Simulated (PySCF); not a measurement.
Method: ωB97X-D3(BJ)/def2-TZVP // B3LYP-D3(BJ)/def2-TZVP run with PySCF 2.14.0. Isolated molecules, 0 K electronic values unless said otherwise. One relaxed conformer stands for a flexible species; it need not be the lowest. Delta-SCF ions had no search for a lower state. 

Reference species (SMILES): `BCBC` (neutral, multiplicity 1).

| Item | Value |
|---|---|
| HOMO–LUMO gap | 11.78 eV |
| vertical ionisation energy (Delta-SCF) | 11.20 eV |

Changed species: `BCCB`.

Question: Predict the effect on the HOMO–LUMO gap and vertical ionisation energy (Delta-SCF).

Answer: the HOMO–LUMO gap rises by 0.05 eV, to 11.83 eV; the vertical ionisation energy (Delta-SCF) drops by 0.06 eV, to 11.14 eV.
